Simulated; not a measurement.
Ac V, 85 electrons, occupied as [Hg] 6p5. Method: Dirac Kohn-Sham, Slater X-alpha with alpha = 0.667, spin-unpolarised, spherical densities, point nucleus; open shells are shared between the two j in proportion to 2j + 1; computed with a radial shooting solver on a logarithmic mesh with Libxc functionals.

Normalised radial functions P(r) = r R(r) (large component), r in bohr:

r	6p1/2	6p3/2
0.002467	0.0214	0.0056
0.003317	0.0292	0.0094
0.00446	0.0402	0.0156
0.005996	0.0553	0.0254
0.007997	0.0750	0.0398
0.01075	0.1005	0.0612
0.01446	0.1295	0.0895
0.01944	0.1561	0.1222
0.02613	0.1675	0.1502
0.03513	0.1438	0.1556
0.04686	0.0685	0.1159
0.063	-0.0618	0.0133
0.0847	-0.1947	-0.1276
0.1139	-0.2228	-0.2167
0.1531	-0.0584	-0.1379
0.2058	0.2178	0.1105
0.2745	0.3218	0.3024
0.3691	0.0523	0.1748
0.4963	-0.3786	-0.2316
0.6672	-0.4491	-0.4645
0.8971	0.0411	-0.1668
1.196	0.6592	0.4327
1.609	0.9080	0.8373
2.163	0.6775	0.7591
2.908	0.3001	0.4036
3.909	0.0734	0.1209
5.256	0.0085	0.0179

6p1/2: eigenvalue -56.752 eV, 4 radial nodes at r = 0.0553, 0.163, 0.382, 0.881 bohr, <r> = 1.74 bohr, 90 % of the charge inside 2.48 bohr. 6p3/2: eigenvalue -49.187 eV, 4 radial nodes at r = 0.0649, 0.183, 0.423, 0.976 bohr, <r> = 1.93 bohr, 90 % of the charge inside 2.75 bohr.

Time and hardware: the calculation behind this took 0.25 s on one thread (processor not recorded).
